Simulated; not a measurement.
The numbers below are computed, except where a source is named.
All-electron atom: Rg I in [Rn] 5f14 6d10 7s1 (a chosen configuration; the ground configuration is not known). Level of theory: scalar-relativistic Kohn-Sham, SCAN, spin-polarised, spherical densities, finite nucleus; open shells are filled with parallel spins first (spin-orbit coupling, left out, can overturn this in heavy ions); meta-GGA in the generalised Kohn-Sham scheme; Fermi nuclear charge, rms radius 6.05 fm (estimated from 0.836 A^(1/3) + 0.57 fm) (a radial shooting solver on a logarithmic mesh with Libxc functionals).

Normalised radial functions P(r) = r R(r), r in bohr:

```
   r/bohr * 5f down, o 7s up, + 6d down (the largest magnitude, 1.17, reaches the edge; | marks zero, & curves that meet)
 0.001843                             &o
 0.002932                             &o
   0.0047                             &o
 0.007475                             &o
  0.01198                             &
  0.01906                           o *+
  0.03056                           o |*+
   0.0486                             o * +
  0.07791                             |  o+  *
   0.1239                            &|             *
   0.1986                       + o   |               *
   0.3159                           * |+  o
   0.5065  *                          |o       +
   0.8056   *                 o  +    |
    1.291          +        *         |    o
    2.054              +            * |               o
    3.293                       +     *           o
    5.237                            +*  o
    8.396                             &
```

5f down: eigenvalue -63.461 eV, 1 radial node at r = 0.306 bohr, <r> = 0.729 bohr, 90 % of the charge inside 1.10 bohr. 7s up: eigenvalue -8.761 eV, 6 radial nodes at r = 0.0103, 0.0454, 0.118, 0.255, 0.520, 1.13 bohr, <r> = 2.59 bohr, 90 % of the charge inside 3.81 bohr. 6d down: eigenvalue -6.485 eV, 3 radial nodes at r = 0.120, 0.306, 0.722 bohr, <r> = 1.84 bohr, 90 % of the charge inside 2.83 bohr.

The calculation behind this needed 0.37 s of wall time on one thread (processor not recorded).
